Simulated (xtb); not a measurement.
xtb input (GFN2-xTB):

```bash
xtb mol.xyz --gfn 2 --ohess tight --chrg -1 --uhf 1
```
mol.xyz:
```
2

Al     0.48660219     0.17373525    -0.66603263
H     -0.42719491    -0.10819385     0.69107184
```

Output:

```
-----------------------------------------------------------
     |                   =====================                   |
     |                           x T B                           |
     |                   =====================                   |
     |                         S. Grimme                         |
     |          Mulliken Center for Theoretical Chemistry        |
     |                    University of Bonn                     |
      -----------------------------------------------------------

   xtb is free software: you can redistribute it and/or modify it under
   the terms of the GNU Lesser General Public License as published by
   the Free Software Foundation, either version 3 of the License, or
   (at your option) any later version.

   xtb is distributed in the hope that it will be useful,
   but WITHOUT ANY WARRANTY; without even the implied warranty of
   MERCHANTABILITY or FITNESS FOR A PARTICULAR PURPOSE.  See the
   GNU Lesser General Public License for more details.

   Cite this work as:
   * C. Bannwarth, E. Caldeweyher, S. Ehlert, A. Hansen, P. Pracht,
     J. Seibert, S. Spicher, S. Grimme, WIREs Comput. Mol. Sci., 2020, 11,
     e01493. DOI: 10.1002/wcms.1493

   for GFN2-xTB:
   * C. Bannwarth, S. Ehlert and S. Grimme., J. Chem. Theory Comput., 2019,
     15, 1652-1671. DOI: 10.1021/acs.jctc.8b01176
   for GFN1-xTB:
   * S. Grimme, C. Bannwarth, P. Shushkov, J. Chem. Theory Comput., 2017,
     13, 1989-2009. DOI: 10.1021/acs.jctc.7b00118
   for GFN0-xTB:
   * P. Pracht, E. Caldeweyher, S. Ehlert, S. Grimme, ChemRxiv, 2019, preprint.
     DOI: 10.26434/chemrxiv.8326202.v1
   for GFN-FF:
   * S. Spicher and S. Grimme, Angew. Chem. Int. Ed., 2020, 59, 15665-15673.
     DOI: 10.1002/anie.202004239

   for ALPB and GBSA implicit solvation:
   * S. Ehlert, M. Stahn, S. Spicher, S. Grimme, J. Chem. Theory Comput.,
     2021, 17, 4250-4261. DOI: 10.1021/acs.jctc.1c00471

   for ddCOSMO and CPCM-X implicit solvation:
   * M. Stahn, S. Ehlert, S. Grimme, J. Phys. Chem. A,
     2023, XX, XXXX-XXXX. DOI: 10.1021/acs.jpca.3c04382

   for DFT-D4:
   * E. Caldeweyher, C. Bannwarth and S. Grimme, J. Chem. Phys., 2017,
     147, 034112. DOI: 10.1063/1.4993215
   * E. Caldeweyher, S. Ehlert, A. Hansen, H. Neugebauer, S. Spicher,
     C. Bannwarth and S. Grimme, J. Chem. Phys., 2019, 150, 154122.
     DOI: 10.1063/1.5090222
   * E. Caldeweyher, J.-M. Mewes, S. Ehlert and S. Grimme, Phys. Chem. Chem. Phys.
     2020, 22, 8499-8512. DOI: 10.1039/D0CP00502A

   for sTDA-xTB:
   * S. Grimme and C. Bannwarth, J. Chem. Phys., 2016, 145, 054103.
     DOI: 10.1063/1.4959605

   in the mass-spec context:
   * V. Asgeirsson, C. Bauer and S. Grimme, Chem. Sci., 2017, 8, 4879.
[...]
largest (>0.10) Wiberg bond orders for each atom

 ---------------------------------------------------------------------------
     #   Z sym  total        # sym  WBO       # sym  WBO       # sym  WBO
 ---------------------------------------------------------------------------
     1  13 Al   0.538 --     2 H    0.538
     2   1 H    0.538 --     1 Al   0.538
 ---------------------------------------------------------------------------

Topologies differ in total number of bonds
Writing topology from bond orders to xtbtopo.mol

molecular dipole:
                 x           y           z       tot (Debye)
 q only:        0.355       0.065      -0.634
   full:        0.244       0.031      -0.470       1.348
molecular quadrupole (traceless):
                xx          xy          yy          xz          yz          zz
 q only:        0.249      -0.564       1.984       2.885       0.848      -2.233
  q+dip:        0.239      -0.590       2.024       2.958       0.881      -2.264
   full:        0.233      -0.570       1.959       2.861       0.851      -2.191

           -------------------------------------------------
          |                Geometry Summary                 |
           -------------------------------------------------

      molecular mass/u    :       27.9894793
   center of mass at/Å    :        0.5922794       0.2063353      -0.8229817
  moments of inertia/u·Å² :       -0.9780036E-15   0.4714925E+01   0.4714925E+01
Molecule has the following symmetry elements: (Cinf) (sigma)
It seems to be the Cinfv point group
rotational constants/cm⁻¹ :       -0.1723678E+17   0.3575377E+01   0.3575377E+01

           -------------------------------------------------
          |               Frequency Printout                |
           -------------------------------------------------
 vibrational frequencies (cm⁻¹)
eigval :        0.00     0.00     0.00     0.00     0.00   610.53
 reduced masses (amu)
   1:  1.94   2: 26.05   3: 26.05   4: 26.05   5:  1.94   6:  1.94
 IR intensities (km·mol⁻¹)
   1:355.41   2: 34.83   3: 34.83   4: 34.83   5:355.66   6:******
 Raman intensities (Ä⁴*amu⁻¹)
   1:  0.00   2:  0.00   3:  0.00   4:  0.00   5:  0.00   6:  0.00
 output can be read by thermo (or use thermo option).
 writing <g98.out> molden fake output.
 recommended (thermochemical) frequency scaling factor: 1.0
           -------------------------------------------------
          |             Thermodynamic Functions             |
           -------------------------------------------------

cin symmetry found (for desy threshold:  0.10E+00) used in thermo

          ...................................................
          :                      SETUP                      :
          :.................................................:
          :  # frequencies                           1      :
          :  # imaginary freq.                       0      :
          :  linear?                              true      :
          :  only rotor calc.                    false      :
          :  symmetry                              cin      :
          :  rotational number                       1      :
          :  scaling factor                  1.0000000      :
          :  rotor cutoff                   50.0000000 cm⁻¹ :
          :  imag. cutoff                  -20.0000000 cm⁻¹ :
          :.................................................:

    mode    ω/cm⁻¹     T·S(HO)/kcal·mol⁻¹    T·S(FR)/kcal·mol⁻¹   T·S(vib)
   ------------------------------------------------------------------------
   ------------------------------------------------------------------------

   temp. (K)  partition function   enthalpy   heat capacity  entropy
                                   cal/mol     cal/K/mol   cal/K/mol   J/K/mol
 298.15  VIB   1.06                   96.798      1.010      0.432
         ROT   58.0                  592.502      1.987     10.055
         INT   61.2                  689.300      2.997     10.487
         TR   0.143E+27             1481.254      4.968     35.906
         TOT                        2170.5536     7.9650    46.3931   194.1087

       T/K    H(0)-H(T)+PV         H(T)/Eh          T*S/Eh         G(T)/Eh
   ------------------------------------------------------------------------
    298.15    0.345900E-02    0.484988E-02    0.220429E-01   -0.171930E-01
   ------------------------------------------------------------------------

         :::::::::::::::::::::::::::::::::::::::::::::::::::::
         ::                  THERMODYNAMIC                  ::
         :::::::::::::::::::::::::::::::::::::::::::::::::::::
         :: total free energy          -1.591702916804 Eh   ::
         ::.................................................::
         :: total energy               -1.574509944531 Eh   ::
         :: zero point energy           0.001390885039 Eh   ::
         :: G(RRHO) w/o ZPVE           -0.018583857312 Eh   ::
         :: G(RRHO) contrib.           -0.017192972273 Eh   ::
         :::::::::::::::::::::::::::::::::::::::::::::::::::::

optimized geometry written to: xtbopt.xyz

           -------------------------------------------------
          | TOTAL ENERGY               -1.574509944531 Eh   |
          | TOTAL ENTHALPY             -1.569660062127 Eh   |
          | TOTAL FREE ENERGY          -1.591702916804 Eh   |
          | GRADIENT NORM               0.000001271147 Eh/α |
          | HOMO-LUMO GAP               0.000000491565 eV   |
           -------------------------------------------------

------------------------------------------------------------------------
Note: The following floating-point exceptions are signalling: IEEE_DENORMAL
normal termination of xtb
------------------------------------------------------------------------
 total:
 SCF:
 ANC optimizer:
 analytical hessian:
```
